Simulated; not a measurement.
## Which is lower?

The two ends of one reaction step of CH$_{6}$AlFOS, closed shell (PBE0-D4/def2-TZVP).

A:

Al1  (-0.235, 0.543, 0.099)
O2  (1.100, 1.425, -0.509)
C3  (-1.350, -0.454, -1.137)
F4  (-0.872, 1.089, 1.546)
H5  (1.310, -0.572, 2.338)
S6  (1.113, -1.343, 1.255)
H7  (1.422, 2.214, -0.076)
H8  (-0.749, -0.979, -1.885)
H9  (-2.025, 0.213, -1.681)
H10  (-1.970, -1.195, -0.623)
H11  (2.256, -0.941, 0.673)
(Å)

B:

Al1  (-0.281, 0.111, 0.531)
O2  (1.205, 1.336, 0.012)
C3  (-1.124, -0.526, -1.097)
F4  (-1.032, 1.286, 1.456)
H5  (1.974, 0.955, 0.465)
S6  (0.998, -1.248, 1.757)
H7  (1.038, 2.205, 0.402)
H8  (-0.415, -1.052, -1.743)
H9  (-1.548, 0.300, -1.675)
H10  (-1.939, -1.221, -0.876)
H11  (1.124, -2.146, 0.766)
(Å)

Computed with an electronic-structure code (basis: def2-TZVPP); correlated methods freeze the cores. B3LYP uses VWN-RPA correlation.

(1) Which structure is lower at CCSD(T), and by how much? (Judge from chemistry; the value comes from the calculation.)

T1 diagnostic: at most 0.012.

## Answers

(1) The calculation gives: B, by 22.0 kJ/mol (electronic energy, against the other). By their contacts, A is CH₆AlFOS ([CH3][Al]([OH])([F])[SH2]) and B is CH₆AlFOS ([CH3][Al]([OH2])([F])[SH]).

All methods give the same order:

```csv
method,E(B) − E(A) (kJ/mol)
SPW92,-30.5
PBE-D4,-23.3
BLYP-D4,-12.5
r2SCAN-D4,-24.0
B97M-V,-25.5
PBE0-D4,-27.8
B3LYP-D4,-17.2
r2SCAN0-D4,-27.6
BHLYP-D4,-21.5
CAM-B3LYP-D4,-18.2
wB97X-V,-21.9
wB97M-V,-23.7
B2PLYP,-18.9
PBE-QIDH,-28.4
RPA on PBE,-15.4
HF,-23.0
MP2,-22.8
CCSD,-21.4
CCSD(T),-22.0
```

Labels in which every atom is bracketed show which atoms are joined, not bond orders.

For scale, one of the runs: CCSD(T)/def2-TZVPP, 261 basis functions, launched by `dft run in.yaml --threads 8 --pin off --events-out ev --progress --plain --max-ram 19148MiB`. The run took 100 s on 8 CPU threads of an Arm Neoverse V1 (shared host), with 6.1 GiB of host memory at its peak.
